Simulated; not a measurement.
The cluster C₇H₅⁺. Total charge 1; singlet. Geometry r2SCAN-D4/def2-SVP.

Cartesian coordinates in Å:
```
C -0.6287 1.0053 2.1644
C -0.8150 0.1137 1.3433
C 1.7736 1.5729 -0.6858
C -1.1321 -0.9467 0.5078
C 0.4580 -0.5713 -1.3783
C -0.5641 -1.2702 -0.7284
C 1.1189 0.5705 -0.9510
H -0.4500 1.7984 2.8759
H -0.9571 -2.1552 -1.2359
H 0.7875 -0.9668 -2.3508
H 2.3402 2.4579 -0.4349
H -1.9312 -1.6086 0.8739
```

The restricted singlet is unstable towards broken spin symmetry in Hartree–Fock (as tested in another run); at PBE-D4/def2-SVP, PBE-D4/def2-TZVP, BLYP-D4/def2-TZVP, PBE0-D4/def2-TZVP and others this wasn't settled. Another isomer (singlet) lies 2.02 eV lower at PBE0-D4/def2-TZVP; other spin states weren't run for this one.

(1) Estimate the orbital energies around the gap (eV) with PBE-D4/def2-SVP, PBE-D4/def2-TZVP, BLYP-D4/def2-TZVP, PBE0-D4/def2-TZVP, BHLYP-D4/def2-TZVP.

Results:

(1) 
| orbital | PBE-D4/def2-SVP | PBE-D4/def2-TZVP | BLYP-D4/def2-TZVP | PBE0-D4/def2-TZVP | BHLYP-D4/def2-TZVP |
| --- | --- | --- | --- | --- | --- |
| HOMO−9 | -18.00 | -18.04 | -17.92 | -19.93 | -21.71 |
| HOMO−8 | -17.78 | -17.80 | -17.67 | -19.64 | -21.37 |
| HOMO−7 | -17.48 | -17.46 | -17.38 | -19.27 | -21.02 |
| HOMO−6 | -15.71 | -15.69 | -15.59 | -17.38 | -19.01 |
| HOMO−5 | -15.04 | -15.07 | -14.99 | -16.70 | -18.27 |
| HOMO−4 | -14.62 | -14.59 | -14.37 | -15.91 | -16.99 |
| HOMO−3 | -13.43 | -13.40 | -13.19 | -14.51 | -15.42 |
| HOMO−2 | -12.59 | -12.57 | -12.40 | -13.85 | -14.96 |
| HOMO−1 | -11.99 | -11.96 | -11.76 | -12.92 | -13.96 |
| HOMO | -11.75 | -11.73 | -11.56 | -12.82 | -13.50 |
| LUMO | -9.96 | -9.93 | -9.74 | -9.23 | -8.28 |
| LUMO+1 | -6.97 | -6.98 | -6.81 | -5.92 | -4.73 |
| LUMO+2 | -5.93 | -6.00 | -5.87 | -4.98 | -3.90 |
| LUMO+3 | -4.88 | -4.91 | -4.78 | -3.75 | -2.53 |
| LUMO+4 | -3.88 | -3.98 | -3.85 | -2.68 | -1.71 |
| LUMO+5 | -3.02 | -3.30 | -3.32 | -2.41 | -1.37 |

Wall-clock times with 12 atoms in the input: PBE-D4/def2-SVP single point, 0.9 s; BLYP-D4/def2-TZVP single point, 2.3 s; PBE-D4/def2-TZVP single point, 2.3 s; BHLYP-D4/def2-TZVP single point, 2.8 s; PBE0-D4/def2-TZVP single point, 4 s. They ran on 4 threads of Arm Neoverse V2. Launch command: `dft run in.yaml --threads 4 --pin off --events-out ev --progress --plain --max-ram 4787MiB`. The times give a sense of scale, and aren't a controlled comparison. The hosts were shared, so the times are rough. The program was a development build.
